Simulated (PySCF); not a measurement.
Identify the unknown among the candidates.

All candidates are C5H5FO2.

| technique | computed result |
| --- | --- |
| Rotational structure | rotational constants A, B, C: 3.893, 1.486, 1.127 GHz [GFN2-xTB] |
| Polarisability | 66.8 au [PBE0/def2-SVPD] |
| UV, first state | lowest singlet excitation: 4.28 eV (290 nm, f = 0.000) [TDDFT PBE0/def2-SVPD] |
| Triplet | lowest triplet excitation (Tamm–Dancoff): 3.83 eV [TDA PBE0/def2-SVPD] |
| Dipole | 5.90 D [PBE0/def2-SVPD] |
| UV, strongest line | among the 8 lowest singlet transitions: S3 at 6.31 eV (196 nm, f = 0.375) [TDDFT PBE0/def2-SVPD] |

The electronic properties come from PySCF, for the isolated species, density fitting. Levels stand in brackets. Isolated species at its GFN2-xTB geometry (one conformer only).

Question: Which candidate is it?
A. `COC1=CC(=O)[C@H]1F`
B. `COC1=C(F)CC1=O`
C. `O=C1OCC=C1CF`
D. `C=C(F)/C=C\C(=O)O`

Answer: A. It is `COC1=CC(=O)[C@H]1F`. Numbering: `[CH3:1][O:2][C:3]1=[CH:4][C:5](=[O:6])[C@H:7]1[F:8]`. Its formula, C5H5FO2, gives 3 degrees of unsaturation: 1 ring and 2 π bonds in the structure found. S1 is mainly HOMO→LUMO (weight 0.94); the largest Löwdin shares of the orbital it empties are 0.54 on the ketone oxygen, 0.13 on the sp3 C–F carbon, 0.13 on the ketone carbonyl carbon and 0.09 on the alkene CH carbon, of the orbital it fills 0.30 on the vinylic carbon bearing oxygen, 0.18 on the ketone carbonyl carbon, 0.18 on the ketone oxygen and 0.13 on the ether oxygen. The optimised geometry has point group C1 and is an asymmetric top.

The others, at the same levels:
- `COC1=C(F)CC1=O` fails: its computed lowest triplet excitation (Tamm–Dancoff) is 3.38 eV (against 3.83 eV), rotational constant A is 2.880 GHz (against 3.893 GHz) and dipole moment is 0.65 D (against 5.90 D).
- `C=C(F)/C=C\C(=O)O` fails: its computed lowest singlet excitation is 4.89 eV (254 nm, f = 0.165) (against 4.28 eV), lowest triplet excitation (Tamm–Dancoff) is 2.99 eV (against 3.83 eV) and static isotropic polarisability is 73.4 au (against 66.8 au).
- `O=C1OCC=C1CF` fails: its computed lowest singlet excitation is 5.05 eV (245 nm, f = 0.000) (against 4.28 eV), lowest triplet excitation (Tamm–Dancoff) is 4.05 eV (against 3.83 eV) and static isotropic polarisability is 63.7 au (against 66.8 au).

Each candidate is one conformer, not necessarily the lowest. Dipoles, sizes and rotational constants follow the conformer. The torsions of the flexible species, by atom-mapped SMILES:
- `[CH3:1][O:2][C:3]1=[CH:4][C:5](=[O:6])[C@H:7]1[F:8]`: C1–O2–C3–C4 -1°
- `[CH3:1][O:2][C:3]1=[C:4]([F:5])[CH2:6][C:7]1=[O:8]`: C1–O2–C3–C4 180°
- `[CH2:1]=[C:2]([F:3])/[CH:4]=[CH:5]\[C:6](=[O:7])[OH:8]`: C1–C2–C4–C5 169°, C4–C5–C6–O7 123°, H–O8–C6–C5 178°
- `[O:1]=[C:2]1[O:3][CH2:4][CH:5]=[C:6]1[CH2:7][F:8]`: C5–C6–C7–F8 0°

Time and hardware: 4 timed runs behind this (TDDFT PBE0/def2-SVPD; inputs of 13 atoms) took 32 to 41 s of wall time each, on one thread of various Arm Neoverse and Intel Xeon processors (where recorded). Some hosts were shared with other jobs.
